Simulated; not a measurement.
Coulomb parameter of the 5f shell of the californium ion Cf+ in the model configuration [Rn] 5f9 7s1 7p1, as a second difference U = [E(n + 0.5) + E(n - 0.5) - 2 E(n)] / (0.5)^2 with all orbitals relaxed. "Bare": the charge of the atom changes with n. "Screened": the 7p shell takes up the change at fixed total charge, which measures U(5f,5f) + U(7p,7p) - 2 U(5f,7p). Calculated with a radial shooting solver on a logarithmic mesh with Libxc functionals: scalar-relativistic Kohn-Sham, PBEsol, spin-unpolarised, spherical densities, point nucleus.

[
 {"case": "start", "configuration": "[Rn] 5f9 7s1 7p1", "E - E(n) (eV)": "0.000"},
 {"case": "bare +0.5", "configuration": "[Rn] 5f9.5 7s1 7p1", "E - E(n) (eV)": "-7.378"},
 {"case": "bare -0.5", "configuration": "[Rn] 5f8.5 7s1 7p1", "E - E(n) (eV)": "10.681"},
 {"case": "screened +0.5", "configuration": "[Rn] 5f9.5 7s1 7p0.5", "E - E(n) (eV)": "-4.905"},
 {"case": "screened -0.5", "configuration": "[Rn] 5f8.5 7s1 7p1.5", "E - E(n) (eV)": "6.396"}
]

U(bare) = 13.215 eV, U(screened by 7p) = 5.961 eV, against the Slater integral F0(5f,5f) = 21.908 eV with frozen orbitals.

Run times: 5 timed runs behind this needed 0.28 to 0.29 s of wall time each (median 0.29 s), on one thread (processor not recorded).
